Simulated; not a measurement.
Reactions of `CC(N)N[SiH3]`.

Gas-phase electronic energies from the program, PBE0-D4/def2-TZVP geometries. CCSD(T)/CBS is the MP2 limit (def2-TZVPP, def2-QZVPP) plus CCSD(T) − MP2 in def2-TZVPP, frozen cores. This one scheme is used for every species. Functionals use def2-TZVPP. B3LYP here is the variant with VWN-RPA as its local correlation; programs differ in this. def2 core potentials past Kr. For Ga, Sn outer-core shells are correlated without core-valence functions, which leaves a few kJ/mol of doubt a bond. Scalar relativity is left out up to krypton. Each species was taken in one conformer, which may not be the lowest.

```tsv
reaction	r2SCAN-D4 (kJ/mol)	B3LYP-D4 (kJ/mol)	PBE0-D4 (kJ/mol)	B2PLYP (kJ/mol)	CCSD(T)/CBS(def2) (kJ/mol)
`CC(N)N[SiH3]` + `[SiH3][AlH][SH]` → `[SiH3][AlH][S][SiH3]` + `CC(N)N`	-19	-13	-22	-11	-18
`CC(N)N[SiH3]` + NH₃ → `CC(N)N` + `N[SiH3]`	4	6	5	1	4
`CC(N)N[SiH3]` + `O[Si]1(Cl)CO1` → `[SiH3]O[Si]1(Cl)CO1` + `CC(N)N`	-55	-58	-51	-59	-58
`CC(N)N[SiH3]` + `OC(O)F` → `OC(O)(F)[SiH3]` + `CC(N)N`	76	79	77	80	78
`CC(N)N[SiH3]` + `[OH][Al]([OH])[F]` → `C[O][Al]([OH])[F]` + `NCN[SiH3]`	74	67	73	69	78
`CC(N)N[SiH3]` + `CC(N)O` → `CC(O)N[SiH3]` + `CC(N)N`	1	2	1	1	0
`CC(N)N[SiH3]` + `CCS` → `CCS[SiH3]` + `CC(N)N`	-12	-6	-14	-8	-11
`CC(N)N[SiH3]` + `[NH2][Ga]([Cl])[Cl]` → `C[NH][Ga]([Cl])[Cl]` + `NCN[SiH3]`	54	48	51	50	54
`CC(N)N[SiH3]` + `[OH][Sn][OH]` → `[OH][Sn][O][SiH3]` + `CC(N)N`	-58	-61	-56	-63	-62
```

Largest T1 diagnostic: 0.018, for `[OH][Sn][OH]`.

Wall times of runs on species here (4 to 15 atoms): PBE0-D4/def2-TZVPP single point (21 runs), 0.46 to 7.5 s each; r2SCAN-D4/def2-TZVPP single point (21 runs), 1.2 to 9 s each; PBE0-D4/def2-TZVP relaxation (21 runs), 2.4 s to 1.9 min each; PBE0-D4/def2-TZVP vibrational analysis (16 runs), 7.5 s to 6.6 min each. They ran on 2 to 4 threads of various AMD EPYC, Arm Neoverse and Intel Xeon processors (where recorded). Some hosts were shared, and the program was a development build.
